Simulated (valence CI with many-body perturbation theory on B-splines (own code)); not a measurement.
## From CI to CI+MBPT in Ts⁶⁷⁺

Computed by valence CI with perturbative core correlation (CI+MBPT): four valence electrons over a frozen Dirac-Fock core [Kr] 4d10, a basis of 8 s, 8 p, 9 d, 9 f, 6 g, 3 h, 2 i functions for each j, with the one-electron correlation potential Σ1, the two-electron term Σ2, the three-electron term Σ3, Breit, model QED; selected CI, second order for the rest, scaled by the run's own slope (own B-spline code, finite nucleus).

The last digits are not significant, and no measured levels were compared; by estimate large intervals hold to a few tenths of a per cent, small ones and those within an open d or f shell to about a per cent. Only levels of the ground parity were solved; by the run's estimate the other parity begins above the list, which can be wrong where configurations are misplaced. The start configuration was taken from a lighter ion of the sequence.

Each rung adds one term. CI alone is the Dirac-Coulomb CI over the frozen core; QED comes last and gives the full result, which names the levels. Energies are above (4f5/2^4) J=4 on the same rung, in eV.

Levels are named by their leading jj configuration (3d3/2^4 stands for four electrons in 3d with j = 3/2), which in mixed levels can hold well under half, so a name can repeat and another be missing. Letters in brackets count levels of one name in rising energy.

```csv
Level,CI alone,Σ1,Σ2,Σ3,Breit,QED,Full
(4f5/2^4) J=2,7.628,+0.0040,-0.4702,+0.1160,+0.5136,-0.0008,7.790
(4f5/2^4) J=0,25.468,+0.0209,-1.0012,+0.0974,+1.136,+0.0037,25.725
(4f5/2^3 4f7/2) J=5 [a],51.052,+0.2714,+0.5769,+0.0226,-1.5685,+0.1929,50.548
(4f5/2^3 4f7/2) J=4 [a],55.162,+0.2718,+0.3773,+0.0380,-1.3054,+0.1908,54.734
(4f5/2^3 4f7/2) J=1 [a],56.978,+0.2744,+0.2134,+0.1372,-0.7746,+0.1920,57.021
(4f5/2^3 4f7/2) J=6 [a],59.362,+0.2806,+0.4353,+0.0050,-2.3932,+0.1954,57.885
(4f5/2^3 4f7/2) J=7,60.481,+0.2785,+0.3889,-0.0046,-2.8222,+0.1931,58.515
(4f5/2^3 4f7/2) J=8,61.351,+0.2777,+0.3986,+0.0392,-3.3228,+0.1921,58.935
(4f5/2^3 4f7/2) J=3 [a],59.527,+0.2762,+0.2359,+0.0827,-1.2617,+0.1920,59.052
(4f5/2^3 4f7/2) J=2 [a],60.052,+0.2766,+0.0797,+0.0961,-1.0229,+0.1920,59.673
(4f5/2^3 4f7/2) J=3 [b],61.170,+0.2777,-0.0213,+0.1444,-0.9189,+0.1926,60.845
(4f5/2^3 4f7/2) J=2 [b],63.600,+0.2819,+0.1149,-0.0465,-1.0909,+0.1947,63.054
(4f5/2^3 4f7/2) J=5 [b],67.229,+0.2844,-0.0283,+0.0425,-1.8753,+0.1944,65.847
(4f5/2^3 4f7/2) J=4 [b],71.790,+0.2867,-0.3923,+0.2921,-1.5677,+0.1939,70.603
(4f5/2^3 4f7/2) J=1 [b],74.907,+0.2906,-0.5010,+0.1466,-0.2775,+0.1957,74.761
(4f5/2^3 4f7/2) J=6 [b],80.542,+0.2969,-0.4614,+0.1217,-2.0629,+0.1973,78.633
(4f5/2^3 4f7/2) J=4 [c],80.405,+0.3022,-0.5033,+0.0881,-1.3168,+0.2015,79.176
(4f5/2^3 4f7/2) J=3 [c],84.877,+0.3043,-0.8422,+0.2094,-0.9569,+0.2006,83.792
(4f5/2^3 4f7/2) J=5 [c],85.617,+0.3093,-0.7482,+0.1263,-1.5213,+0.2041,83.987
```

The middle columns are the shifts that each term adds.

Q: How does the ionisation energy move along the ladder, and which term matters most?

A: CI alone 4657.6, + Σ1 4661.6, + Σ2 4673.8, + Σ3 4673.9, + Breit 4670.4, + QED 4670.9 eV. The largest step is Σ2, 12.1 eV.

Timing: the calculation behind this needed 3.5 min on one thread of Intel Xeon at 2.3 GHz. The host was shared, so the time is rough.
